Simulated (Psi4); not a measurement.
O3W (SMILES [O]=[W](=[O])=[O]), singlet, at a GFN2-xTB geometry (such geometries of metal compounds can be far from the true shape) (core potentials on W).

Input for Psi4:
```
memory 2 GB

molecule mol {
0 1
W     0.000000   -0.000000    0.000000
O     1.553260   -0.324377   -0.692671
O    -0.502382   -0.837652    1.429539
O    -1.050878    1.162029   -0.736868
}

set {
  basis def2-svp
  reference rks
}

energy('blyp')
print_variables()
```

Question: Predict the total energy from BLYP/def2-SVP run with Psi4.

Answer: -292.6173 Eh

Question: Predict the dipole moment from BLYP/def2-SVP.

Answer: 0.00 D

Question: Estimate the number of basis functions that BLYP/def2-SVP returns for this input.

Answer: 74

Question: Give the nuclear repulsion energy at the level BLYP/def2-SVP.

Answer: 136.5762 Eh
